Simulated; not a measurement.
Ionisation ladder of curium, from Cm22+ to Cm43+. Each ion is in the ground configuration listed by NIST, and IE = E(next ion) - E(this ion). Method: scalar-relativistic Kohn-Sham, LDA (Slater exchange, VWN5 correlation), spin-polarised, spherical densities, finite nucleus; open shells are filled with parallel spins first (spin-orbit coupling, left out, can overturn this in heavy ions); Fermi nuclear charge, rms radius 5.8153 fm; computed with a radial shooting solver on a logarithmic mesh with Libxc functionals.

species,configuration,E (hartree),"IE, Delta-SCF (eV)",-e(HOMO) (eV),HOMO,<r> HOMO (bohr),"IE, NIST (eV)",kind,error (eV)
Cm22+,[Xe] 4f14 5d6,-31013.3649,584.81,570.16,5d down,0.725,580,theory,+4.8
Cm23+,[Xe] 4f14 5d5,-30991.8735,622.57,607.44,5d up,0.718,611,theory,+11.6
Cm24+,[Xe] 4f14 5d4,-30968.9943,653.89,638.62,5d up,0.711,657,theory,-3.1
Cm25+,[Xe] 4f14 5d3,-30944.9642,685.51,670.10,5d up,0.705,689,theory,-3.5
Cm26+,[Xe] 4f14 5d2,-30919.7723,717.38,701.87,5d up,0.699,723,theory,-5.6
Cm27+,[Xe] 4f14 5d1,-30893.4091,749.46,733.88,5d up,0.692,755,theory,-5.5
Cm28+,[Xe] 4f14,-30865.8668,928.78,912.08,5p,0.634,910,theory,+18.8
Cm29+,[Kr] 4d10 4f14 5s2 5p5,-30831.7346,963.75,947.06,5p down,0.630,950,theory,+13.7
Cm30+,[Kr] 4d10 4f14 5s2 5p4,-30796.3175,998.56,982.01,5p down,0.626,990,theory,+8.6
Cm31+,[Kr] 4d10 4f14 5s2 5p3,-30759.6213,1041.2,1024.1,5p up,0.622,1030,theory,+11.2
Cm32+,[Kr] 4d10 4f14 5s2 5p2,-30721.3582,1077.1,1060.0,5p up,0.618,1140,theory,-62.9
Cm33+,[Kr] 4d10 4f14 5s2 5p1,-30681.7747,1112.8,1095.9,5p up,0.614,1180,theory,-67.2
Cm34+,[Kr] 4d10 4f14 5s2,-30640.8786,1300.9,1282.5,5s,0.563,1300,theory,+0.9
Cm35+,[Kr] 4d10 4f14 5s1,-30593.0718,1343.0,1324.5,5s up,0.560,1340,theory,+3.0
Cm36+,[Kr] 4d10 4f14,-30543.7190,1593.0,1559.6,4f,0.313,1480,theory,+113.0
Cm37+,[Kr] 4d10 4f13,-30485.1760,1661.7,1627.8,4f down,0.310,1560,theory,+101.7
Cm38+,[Kr] 4d10 4f12,-30424.1105,1731.3,1697.0,4f down,0.307,1650,theory,+81.3
Cm39+,[Kr] 4d10 4f11,-30360.4861,1801.9,1767.1,4f down,0.304,1730,theory,+71.9
Cm40+,[Kr] 4d10 4f10,-30294.2673,1873.5,1838.2,4f down,0.301,1810,theory,+63.5
Cm41+,[Kr] 4d10 4f9,-30225.4192,1945.9,1910.3,4f down,0.298,1890,theory,+55.9
Cm42+,[Kr] 4d10 4f8,-30153.9077,2019.3,1983.2,4f down,0.295,1980,theory,+39.3
Cm43+,[Kr] 4d10 4f7,-30079.6997,2111.1,2074.0,4f up,0.292,2060,theory,+51.1

Reference values: NIST Atomic Spectra Database (exp. = measured, semi-emp. = semi-empirical, theory = theoretical value adopted there). The ionisation energy per charge of the ion left behind rises most, in proportion, at Cm28+ ([Xe] 4f14), from 26.767 to 32.027 eV. Open shells are spherical and high-spin; term and fine-structure splittings are not resolved. Spin-orbit splitting is averaged out at the scalar-relativistic level.

Timing: 23 timed runs behind this took 0.19 to 0.26 s of wall time each (median 0.22 s), on one thread (processor not recorded).
